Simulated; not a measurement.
Level of theory: the program with frozen-core CCSD(T)/cc-pVTZ // B3LYP-D3(BJ)/def2-TZVP. The geometry is that of the parent before the electron was removed.

Input:
```yaml
crystal:
  periodic: [false, false, false]
  atoms:
    - { symbol: B, position_ang: [-1.257285, -0.356734, -0.00004] }
    - { symbol: C, position_ang: [-0.351973, 0.822133, 0.215923] }
    - { symbol: B, position_ang: [0.90646, 0.338906, -0.140639] }
    - { symbol: O, position_ang: [2.030789, -0.192454, -0.551353] }
    - { symbol: H, position_ang: [-0.801139, -1.392511, -0.406443] }
    - { symbol: H, position_ang: [-2.430168, -0.311844, 0.22324] }
    - { symbol: H, position_ang: [-0.651663, 1.791392, 0.579916] }
    - { symbol: H, position_ang: [2.554976, -0.698887, 0.079395] }
basis:
  gaussian: { orbitals: cc-pVTZ }
correlation:
  method: ccsd_t
total_charge: 1
magnetization:
  spin_polarized: true
  initial_magnetization: 1
```

Output:

```
WARN dft: RAYON_NUM_THREADS=2 ignored (pool sized by the plan → 2); use --threads N
Functional definition: HF
1020 factors; integrals over basis functions are off by at most 9.7e-4 eV
mean field evaluation 1: about -4458.2762 eV, gradient 4.1e1 eV
mean field evaluation 2: about -4458.2772 eV, gradient 4.1e1 eV
mean field evaluation 4: about -4465.2234 eV, gradient 3.3e0 eV
mean field evaluation 8: about -4465.3984 eV, gradient 3.5e-1 eV
mean field evaluation 16: about -4468.0447 eV, gradient 1.9e-2 eV
mean field evaluation 32: about -4465.3967 eV, gradient 3.0e-1 eV
mean field evaluation 64: about -4465.4083 eV, gradient 1.7e-5 eV
mean field evaluation 96: about -4465.4083 eV, gradient 1.2e-2 eV
mean field evaluation 128: about -4465.1806 eV, gradient 2.6e0 eV
mean field evaluation 160: about -4468.0435 eV, gradient 1.1e-1 eV
mean field -4468.04386812 eV, -164.1975836043 hartree, gradient 1.1e-6 eV, S^2 0.755726; 2 other end points of the search recorded, 0 dependent functions left out
determinant -4468.04386812 eV, -164.1975836043 hartree, with singles and doubles -4483.71358742 eV, -164.7734351673 hartree
determinant -4465.40833388 eV, -164.1007295075 hartree, with singles and doubles -4481.75504712 eV, -164.7014601390 hartree
4 core orbitals not correlated
reference -4468.04386812 eV, -164.1975836043 hartree; 10, 9 occupied and 162, 163 virtual orbitals, 1020 factors
second order -14.57968309 eV of doubles, -0.00000000 eV of singles
cycle   1  -15.45903622 eV  change    -1.3e0 eV  update   2.4e-2
cycle   2  -15.49491152 eV  change   -3.6e-2 eV  update   5.2e-3
cycle   3  -15.49365332 eV  change    1.3e-3 eV  update   2.5e-3
cycle   4  -15.49518547 eV  change   -1.5e-3 eV  update   9.8e-4
cycle   5  -15.49551744 eV  change   -3.3e-4 eV  update   5.3e-4
cycle   6  -15.49569401 eV  change   -1.8e-4 eV  update   2.5e-4
cycle   7  -15.49573913 eV  change   -4.5e-5 eV  update   1.6e-4
cycle   8  -15.49577279 eV  change   -3.4e-5 eV  update   9.8e-5
cycle   9  -15.49574132 eV  change    3.1e-5 eV  update   7.0e-5
cycle  10  -15.49570751 eV  change    3.4e-5 eV  update   4.3e-5
cycle  11  -15.49574106 eV  change   -3.4e-5 eV  update   2.1e-5
cycle  12  -15.49573505 eV  change    6.0e-6 eV  update   9.6e-6
perturbative correction -0.57682112 eV, -0.0211977850 hartree
Total energy: -4484.11642428 eV, -164.7882391490 hartree
```

Cost: around 6 core-minutes (rough).
